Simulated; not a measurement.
All-electron atom: Am74+ in [Ar] 3d3.

Calculated with a radial shooting solver on a logarithmic mesh with Libxc functionals: scalar-relativistic Kohn-Sham, exchange-only LDA, spin-polarised, spherical densities, point nucleus; open shells are filled with parallel spins first (spin-orbit coupling, left out, can overturn this in heavy ions).

Energy parts (eV):
| part | energy |
|---|---|
| total | -653474.49 |
| kinetic | 809923.88 |
| electron-nucleus | -1524653.46 |
| Hartree | 68165.45 |
| exchange | -6910.36 |

Orbitals (lengths in bohr, moments of r in powers of bohr; <r^-3> diverges for s and p1/2; r(max) is where P^2 peaks):
| orbital | occ. | eigenvalue (eV) | <r^-3> | r(max) | <r^4> | <1/r> |
|---|---|---|---|---|---|---|
| 1s up | 1 | -131670.3 | - | 0.007646 | 1.641e-07 | 130.6 |
| 1s down | 1 | -131669.6 | - | 0.007646 | 1.641e-07 | 130.6 |
| 2s up | 1 | -29733.70 | - | 0.04580 | 0.00002153 | 30.94 |
| 2s down | 1 | -29712.70 | - | 0.04578 | 0.00002149 | 30.96 |
| 2p up | 3 | -25479.45 | 55200 | 0.03949 | 0.00002007 | 25.30 |
| 2p down | 3 | -25460.90 | 55280 | 0.03947 | 0.00002002 | 25.32 |
| 3s up | 1 | -11409.74 | - | 0.1267 | 0.0006382 | 11.95 |
| 3s down | 1 | -11382.90 | - | 0.1268 | 0.0006406 | 11.93 |
| 3p up | 3 | -10202.49 | 15330 | 0.1290 | 0.0007324 | 10.37 |
| 3p down | 3 | -10176.62 | 15280 | 0.1291 | 0.0007358 | 10.36 |
| 3d up | 3 | -9358.389 | 1691 | 0.1039 | 0.0005126 | 9.593 |
| 3d down | 0 | -9326.539 | 1688 | 0.1040 | 0.0005162 | 9.583 |

The highest occupied level is 3d up at -9358.4 eV. For comparison, the ionisation energy in NIST's Atomic Spectra Database is 9560 eV (theoretical). In exact Kohn-Sham theory the highest level is minus the ionisation energy; the functional's error, spin-orbit coupling or QED terms that a run lacks, the filling of open shells and the uncertainty of a tabulated value can all part the two. The density falls to 0.001 e/bohr^3 at r = 0.46 bohr. Spin moment in Bohr magnetons: 3. Summed over all electrons, <r^2> = 0.2523 bohr^2, which gives a Langevin (diamagnetic) susceptibility term of -0.2 x 10^-6 cm^3/mol.

Run time: the calculation behind this took 0.14 s on one thread (processor not recorded).
